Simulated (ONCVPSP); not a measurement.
**Building the ONCV potential for U (Z = 92) (LDA (Perdew-Wang 92), scalar-relativistic).**

ONCVPSP 4.0.1 was run on this input:

```
# ATOM AND REFERENCE CONFIGURATION
# atsym  z   nc   nv     iexc    psfile
  U 92.00   13    4  -001012      upf
#
#   n    l    f
    1    0    2.00
    2    0    2.00
    2    1    6.00
    3    0    2.00
    3    1    6.00
    3    2   10.00
    4    0    2.00
    4    1    6.00
    4    2   10.00
    4    3   14.00
    5    0    2.00
    5    1    6.00
    5    2   10.00
    5    3    3.00
    6    0    2.00
    6    1    6.00
    6    2    1.00
#
# PSEUDOPOTENTIAL AND OPTIMIZATION
# lmax
    3
#
#   l,   rc,      ep,       ncon, nbas, qcut
    0    1.95    0.00    4    8    5.30
    1    2.90    0.00    4    7    3.90
    2    3.05    0.00    4    7    3.00
    3    1.95    0.00    3    8   10.00
#
# LOCAL POTENTIAL
# lloc, lpopt,  rc(5),   dvloc0
    4    1    1.60    6.00
#
# VANDERBILT-KLEINMAN-BYLANDER PROJECTORs
# l, nproj, debl
    0    2    3.60
    1    3    0.90
    2    1    0.90
    3    1    3.50
#
# MODEL CORE CHARGE
# icmod, fcfact, rcfact
    1    0.35    0.00
#
# LOG DERIVATIVE ANALYSIS
# epsh1, epsh2, depsh
   -4.00    5.00    0.02
#
# OUTPUT GRID
# rlmax, drl
    6.00    0.01
#
# TEST CONFIGURATIONS
# ncnf
    4
# nvcnf
#   n    l    f
    5
    5    3    3.00
    6    0    2.00
    6    1    6.00
    6    2    1.00
    7    0    2.00
#
    5
    5    3    3.00
    6    0    2.00
    6    1    6.00
    6    2    1.00
    7    0    1.00
#
    4
    5    3    3.00
    6    0    2.00
    6    1    6.00
    6    2    0.00
#
    4
    5    3    4.00
    6    0    2.00
    6    1    6.00
    6    2    1.00
#
```

Command:

```bash
oncvpsp.x < U.dat > U.out
```

The program printed (shortened: citation, most of the input echo, consistency checks and plot data are left out):

```
ONCVPSP  (Optimized Norm-Conservinng Vanderbilt PSeudopotential)
scalar-relativistic version 4.0.1

#   n    l    f        energy (Ha)
    1    0    2.00    -4.2643147E+03
    2    0    2.00    -7.9775679E+02
    2    1    6.00    -6.6265301E+02
    3    0    2.00    -2.0176770E+02
    3    1    6.00    -1.6428924E+02
    3    2   10.00    -1.3184309E+02
    4    0    2.00    -5.1745559E+01
    4    1    6.00    -3.9507906E+01
    4    2   10.00    -2.7224378E+01
    4    3   14.00    -1.4194572E+01
    5    0    2.00    -1.1890332E+01
    5    1    6.00    -8.0971952E+00
    5    2   10.00    -4.1223624E+00
    5    3    3.00    -6.0920577E-01
    6    0    2.00    -2.2521981E+00
    6    1    6.00    -1.3408833E+00
    6    2    1.00    -5.2943451E-01

Reference configufation results
  iterations    22
  all-electron total energy (Ha)   -2.79643938D+04

Begin loop to  construct optimized pseudo wave functions
and semi-local pseudopoentials for all angular momenta

   Wellstate for l =  0  n =  8
     eigenvalue =   1.3478
     asymptotic potential =   1.8478
     half-point radius =  3.0694

Calculating optimized projector #   1

 for l=   0

    Fraction of norm inside rc  0.857200
    Optimizing pswf for qcut=   5.30 a_B^-1,  ecut=  14.05 Ha
    Residual kinetic energy error=  1.28D-04 Ha

    Energy error per electron        Cutoff
         Ha          eV             Ha
         0.01000     0.27211        9.52
         0.00100     0.02721       11.93
         0.00010     0.00272       14.97
         0.00001     0.00027       44.35

Calculating optimized projector #   2

 for l=   0

    Fraction of norm inside rc  0.072863
    Optimizing pswf for qcut=   5.30 a_B^-1,  ecut=  14.05 Ha
    Residual kinetic energy error=  2.79D-04 Ha

    Energy error per electron        Cutoff
         Ha          eV             Ha
         0.01000     0.27211        9.74
         0.00100     0.02721       12.44
         0.00010     0.00272       22.18
         0.00001     0.00027       54.96

WARNING wellstate: moderately localized bound state found for n= 7 l=  1
WARNING scattering state with energy  0.05000000
WARNING will be used for the first projector

   Wellstate for l =  1  n =  8
     eigenvalue =   0.0500
     asymptotic potential =   0.5500
     half-point radius =  7.4791

   Wellstate for l =  1  n =  9
     eigenvalue =   0.9500
     asymptotic potential =   1.4500
     half-point radius =  6.0362

Calculating optimized projector #   1

 for l=   1

    Fraction of norm inside rc  0.950421
    Optimizing pswf for qcut=   3.90 a_B^-1,  ecut=   7.61 Ha
    Residual kinetic energy error=  1.12D-06 Ha

    Energy error per electron        Cutoff
         Ha          eV             Ha
         0.01000     0.27211        3.66
         0.00100     0.02721        4.84
         0.00010     0.00272        5.79
         0.00001     0.00027        6.88

Calculating optimized projector #   2

 for l=   1

    Fraction of norm inside rc  0.113265
    Optimizing pswf for qcut=   3.90 a_B^-1,  ecut=   7.61 Ha
    Residual kinetic energy error=  5.01D-05 Ha

    Energy error per electron        Cutoff
         Ha          eV             Ha
         0.01000     0.27211        3.23
         0.00100     0.02721        4.33
         0.00010     0.00272        5.87
         0.00001     0.00027       19.27

Calculating optimized projector #   3

 for l=   1

    Fraction of norm inside rc  0.138663
    Optimizing pswf for qcut=   3.90 a_B^-1,  ecut=   7.61 Ha
    Residual kinetic energy error=  2.65D-04 Ha

    Energy error per electron        Cutoff
         Ha          eV             Ha
         0.01000     0.27211        3.76
         0.00100     0.02721        5.13
         0.00010     0.00272        9.32
         0.00001     0.00027       20.04

Calculating optimized projector #   1

 for l=   2

    Fraction of norm inside rc  0.670787
    Optimizing pswf for qcut=   3.01 a_B^-1,  ecut=   4.52 Ha
    Residual kinetic energy error=  1.25D-03 Ha

    Energy error per electron        Cutoff
         Ha          eV             Ha
         0.01000     0.27211        3.41
         0.00100     0.02721        4.78
         0.00010     0.00272       13.18
         0.00001     0.00027       17.91

Calculating optimized projector #   1

 for l=   3

    Fraction of norm inside rc  0.810431
    Optimizing pswf for qcut=  10.00 a_B^-1,  ecut=  50.02 Ha
    Residual kinetic energy error=  1.98D-08 Ha

    Energy error per electron        Cutoff
         Ha          eV             Ha
         0.01000     0.27211       28.59
         0.00100     0.02721       34.27
         0.00010     0.00272       38.79
         0.00001     0.00027       42.53

Construct Vanderbilt / Kleinmman-Bylander projectors

B matrix Hermiticity error, ll=   0
   1   2   -4.2792E-04

  Orthonormal projector coefficients  5.8018E+00  7.1501E-01

B matrix Hermiticity error, ll=   1
   1   2   -1.0211E-04
   1   3    1.7591E-04
   2   3    3.4947E-05

  Orthonormal projector coefficients  3.5695E+00  1.4782E+00  3.3242E-01

Model core correction analysis
  based on d2Exc/dn_idn_j

d2excae - all-electron derivatives

   -1.445808D-02   -1.532003D-02   -1.260191D-02   -6.434012D-03
   -1.531986D-02   -2.040103D-02   -1.694863D-02   -6.942318D-03
   -1.260170D-02   -1.694859D-02   -1.838706D-02   -1.153100D-02
   -6.433598D-03   -6.942167D-03   -1.153054D-02   -1.316551D-02

d2excps - pseudofunction derivatives with no core correction

   -3.035776D-02   -2.799550D-02   -2.113543D-02   -8.096430D-03
   -2.799576D-02   -2.916280D-02   -2.267008D-02   -8.771731D-03
   -2.113588D-02   -2.267041D-02   -2.088280D-02   -1.230755D-02
   -8.096118D-03   -8.771708D-03   -1.230710D-02   -1.379269D-02

rms 2nd derivative error    7.425005E-03

Polynomial model core charge

d2excps - pseudofunction derivatives with core correction

   -1.715547D-02   -1.780474D-02   -1.463937D-02   -7.138396D-03
   -1.780461D-02   -2.052166D-02   -1.707417D-02   -7.770449D-03
   -1.463924D-02   -1.707418D-02   -1.713908D-02   -1.156568D-02
   -7.137985D-03   -7.770310D-03   -1.156518D-02   -1.354268D-02

rms 2nd derivative error    1.415066E-03

Pseudoatom total energy  -51.496312

Diagnostic tests using Vanderbilt-Kleinman-Bylander pseudopotentials
  1 or more projectors used as specified by nproj input data

   l    rcore       rmatch      e in        delta e   norm test  slope test

   0   1.9600310   2.0195418  -2.2521981  -0.0000015   1.0001288   1.0001341
   0   1.9600310   2.0195418   1.3478019   0.0000619   1.0003422   1.0003422

   1   2.9089058   2.9972265  -1.3408833   0.0000001   1.0000992   1.0000988
   1   2.9089058   2.9972265   0.0500000   0.0000061   1.0001310   1.0001310
   1   2.9089058   2.9972265   0.9500000   0.0000082   1.0001729   1.0001729

   2   3.0515010   3.1441511  -0.5294345  -0.0000004   0.9999997   1.0000049

   3   1.9600310   2.0195418  -0.6092058  -0.0000018   1.0000004   0.9999957

 Testing for bound ghosts
   n   l    E NL Schr. Eq   E Basis Diag.   E Cutoff

   1   0       -2.252200       -2.252198     68.60

   2   1       -1.340883       -1.340880     36.04

   3   2       -0.529435       -0.529363     19.78

   4   3       -0.609208       -0.608817     77.19

 Testing for highly-localized positive-energy ghosts
       l    <radius>/rc     E Basis Diag.   E Cutoff

       0        0.744369        6.371290     68.60  WARNING - GHOST(+)

Test configuration 0

   n   l     f        eae           eps        diff
   1   0  2.0000-4264.31472114
   2   0  2.0000 -797.75678923
   2   1  6.0000 -662.65300968
   3   0  2.0000 -201.76770280
   3   1  6.0000 -164.28923934
   3   2 10.0000 -131.84308694
   4   0  2.0000  -51.74555909
   4   1  6.0000  -39.50790598
   4   2 10.0000  -27.22437823
   4   3 14.0000  -14.19457192
   5   0  2.0000  -11.89033189
   5   1  6.0000   -8.09719524
   5   2 10.0000   -4.12236236
   5   3  3.0000   -0.60920577   -0.60920756   -1.79D-06
   6   0  2.0000   -2.25219811   -2.25219957   -1.46D-06
   6   1  6.0000   -1.34088335   -1.34088324    1.11D-07
   6   2  1.0000   -0.52943451   -0.52943494   -4.24D-07

    Total energies and differences
      AE_ref= -2.79643938D+04  AE_tst= -2.79643938D+04  dif=  0.00D+00
      PS_ref= -5.14963122D+01  PS_tst= -5.14963122D+01  dif= -5.61D-13
      PSP excitation error=  5.61D-13

Test configuration 1

   n   l     f        eae           eps        diff
   1   0  2.0000-4263.82724804
   2   0  2.0000 -797.27158576
   2   1  6.0000 -662.16775847
   3   0  2.0000 -201.28353703
   3   1  6.0000 -163.80507568
   3   2 10.0000 -131.35894515
   4   0  2.0000  -51.26123550
   4   1  6.0000  -39.02357674
   4   2 10.0000  -26.74009134
   4   3 14.0000  -13.71039966
   5   0  2.0000  -11.40644577
   5   1  6.0000   -7.61327012
   5   2 10.0000   -3.63830409
   5   3  3.0000   -0.12817948   -0.12772076    4.59D-04
   6   0  2.0000   -1.76731478   -1.76711524    2.00D-04
   6   1  6.0000   -0.85887518   -0.85898693   -1.12D-04
   6   2  1.0000   -0.09077625   -0.09083784   -6.16D-05
   7   0  2.0000   -0.16162200   -0.16165535   -3.34D-05

    Total energies and differences
      AE_ref= -2.79643938D+04  AE_tst= -2.79651017D+04  dif= -7.08D-01
      PS_ref= -5.14963122D+01  PS_tst= -5.22047552D+01  dif= -7.08D-01
      PSP excitation error=  4.90D-04

Test configuration 2

   n   l     f        eae           eps        diff
   1   0  2.0000-4264.05362011
   2   0  2.0000 -797.49700931
   2   1  6.0000 -662.39320345
   3   0  2.0000 -201.50856695
   3   1  6.0000 -164.03010609
   3   2 10.0000 -131.58395999
   4   0  2.0000  -51.48635902
   4   1  6.0000  -39.24870695
   4   2 10.0000  -26.96520606
   4   3 14.0000  -13.93546914
   5   0  2.0000  -11.63146582
   5   1  6.0000   -7.83833056
   5   2 10.0000   -3.86346147
   5   3  3.0000   -0.35251090   -0.35229450    2.16D-04
   6   0  2.0000   -1.99316471   -1.99308285    8.19D-05
   6   1  6.0000   -1.08408045   -1.08414695   -6.65D-05
   6   2  1.0000   -0.29740562   -0.29745012   -4.45D-05
   7   0  1.0000   -0.35148032   -0.35154389   -6.36D-05

    Total energies and differences
      AE_ref= -2.79643938D+04  AE_tst= -2.79648472D+04  dif= -4.53D-01
      PS_ref= -5.14963122D+01  PS_tst= -5.19500692D+01  dif= -4.54D-01
      PSP excitation error=  3.02D-04

Test configuration 3

   n   l     f        eae           eps        diff
   1   0  2.0000-4264.66938362
   2   0  2.0000 -798.11241630
   2   1  6.0000 -663.00865525
   3   0  2.0000 -202.12119843
   3   1  6.0000 -164.64270585
   3   2 10.0000 -132.19689342
   4   0  2.0000  -52.09856241
   4   1  6.0000  -39.86086908
   4   2 10.0000  -27.57734437
   4   3 14.0000  -14.54735163
   5   0  2.0000  -12.24227627
   5   1  6.0000   -8.44905461
   5   2 10.0000   -4.47439029
   5   3  3.0000   -0.95408799   -0.95193195    2.16D-03
   6   0  2.0000   -2.60193757   -2.60033109    1.61D-03
   6   1  6.0000   -1.68083450   -1.68004151    7.93D-04

    Total energies and differences
      AE_ref= -2.79643938D+04  AE_tst= -2.79637192D+04  dif=  6.75D-01
      PS_ref= -5.14963122D+01  PS_tst= -5.08213556D+01  dif=  6.75D-01
      PSP excitation error= -3.50D-04

Test configuration 4

   n   l     f        eae           eps        diff
   1   0  2.0000-4263.87959044
   2   0  2.0000 -797.31456978
   2   1  6.0000 -662.21134258
   3   0  2.0000 -201.31706453
   3   1  6.0000 -163.83863443
   3   2 10.0000 -131.39292914
   4   0  2.0000  -51.29622556
   4   1  6.0000  -39.05885726
   4   2 10.0000  -26.77535256
   4   3 14.0000  -13.74466265
   5   0  2.0000  -11.44293548
   5   1  6.0000   -7.65225849
   5   2 10.0000   -3.68368209
   5   3  4.0000   -0.21469811   -0.21554101   -8.43D-04
   6   0  2.0000   -1.85467467   -1.85381937    8.55D-04
   6   1  6.0000   -0.97106307   -0.96765256    3.41D-03
   6   2  1.0000   -0.23736340   -0.23806661   -7.03D-04

    Total energies and differences
      AE_ref= -2.79643938D+04  AE_tst= -2.79647986D+04  dif= -4.05D-01
      PS_ref= -5.14963122D+01  PS_tst= -5.19004294D+01  dif= -4.04D-01
      PSP excitation error= -7.04D-04
```

The run took about 5.2 s on one core of a shared server CPU.
